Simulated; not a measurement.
Species: N V. Configuration: [He] 2s0.5 2p0.5 (fractional occupations, a model configuration).

All-electron calculation, non-relativistic Kohn-Sham, Wu-Cohen GGA, spin-unpolarised, spherical densities, point nucleus; without spin polarisation the odd electron is poorly described. Program: a radial shooting solver on a logarithmic mesh with Libxc functionals.

Energy parts (hartree):
| part | energy |
|---|---|
| total | -47.98885 |
| kinetic | 47.92799 |
| electron-nucleus | -102.58491 |
| Hartree | 11.16869 |
| exchange-correlation | -4.50063 |

Orbitals (lengths in bohr, moments of r in powers of bohr; <r^-3> diverges for s and p1/2):
orbital  occ.  eigenvalue (hartree)  <r^-3>
1s          2             -17.55543       -
2s        0.5              -3.18546       -
2p        0.5              -2.81498   6.550
3s          0              -1.21009       -

The highest occupied level is 2p at -76.599 eV. Virial ratio -V/T = 2.00127. The electron density at the nucleus is 201.9 e/bohr^3.

Run on one thread of a shared host, so times are rough (AMD EPYC 7R43 64-Core Processor): 0.04 s of CPU time, 0.04 s wall, 13 iterations on 2476 mesh points.
